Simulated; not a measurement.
Values are calculated unless marked as measured or tabulated.
All-electron atom: Ir59+ in [Ne] 3s1 3p6 4p1 (not the ground configuration).

Code: a radial shooting solver on a logarithmic mesh with Libxc functionals. Model: Dirac Kohn-Sham, PBE, spin-unpolarised, spherical densities, point nucleus; open shells are shared between the two j in proportion to 2j + 1.

Energy parts (eV):
part                      energy
total                 -382320.42
kinetic                447222.97
electron-nucleus      -866147.14
Hartree                 41633.98
exchange-correlation    -5030.23

Orbitals (lengths in bohr, moments of r in powers of bohr; <r^-3> diverges for s and p1/2):
[
 {"orbital": "1s1/2", "occ.": "2", "eigenvalue (eV)": "-80579.00", "<1/r>": "92.28", "<r^-3>": "-"},
 {"orbital": "2s1/2", "occ.": "2", "eigenvalue (eV)": "-17710.48", "<1/r>": "22.80", "<r^-3>": "-"},
 {"orbital": "2p1/2", "occ.": "2", "eigenvalue (eV)": "-17194.29", "<1/r>": "22.69", "<r^-3>": "-"},
 {"orbital": "2p3/2", "occ.": "4", "eigenvalue (eV)": "-15538.17", "<1/r>": "18.75", "<r^-3>": "19120"},
 {"orbital": "3s1/2", "occ.": "1", "eigenvalue (eV)": "-6929.949", "<1/r>": "9.034", "<r^-3>": "-"},
 {"orbital": "3p1/2", "occ.": "2", "eigenvalue (eV)": "-6735.385", "<1/r>": "8.948", "<r^-3>": "-"},
 {"orbital": "3p3/2", "occ.": "4", "eigenvalue (eV)": "-6304.830", "<1/r>": "7.888", "<r^-3>": "5273"},
 {"orbital": "3d3/2", "occ.": "0", "eigenvalue (eV)": "-6040.784", "<1/r>": "7.755", "<r^-3>": "945.7"},
 {"orbital": "3d5/2", "occ.": "0", "eigenvalue (eV)": "-5940.716", "<1/r>": "7.509", "<r^-3>": "794.2"},
 {"orbital": "4s1/2", "occ.": "0", "eigenvalue (eV)": "-3627.034", "<1/r>": "4.685", "<r^-3>": "-"},
 {"orbital": "4p1/2", "occ.": "0.333333", "eigenvalue (eV)": "-3542.396", "<1/r>": "4.641", "<r^-3>": "-"},
 {"orbital": "4p3/2", "occ.": "0.666667", "eigenvalue (eV)": "-3377.209", "<1/r>": "4.230", "<r^-3>": "2071"}
]

The highest occupied level is 4p3/2 at -3377.2 eV. The configuration is held as typed, so some empty levels lie below it. Summed over all electrons, <r^2> = 0.4222 bohr^2, which gives a Langevin (diamagnetic) susceptibility term of -0.334 x 10^-6 cm^3/mol. The density falls to 0.001 e/bohr^3 at r = 0.78 bohr.

Cost: the calculation behind this took 0.06 s of wall time on one thread (processor not recorded).
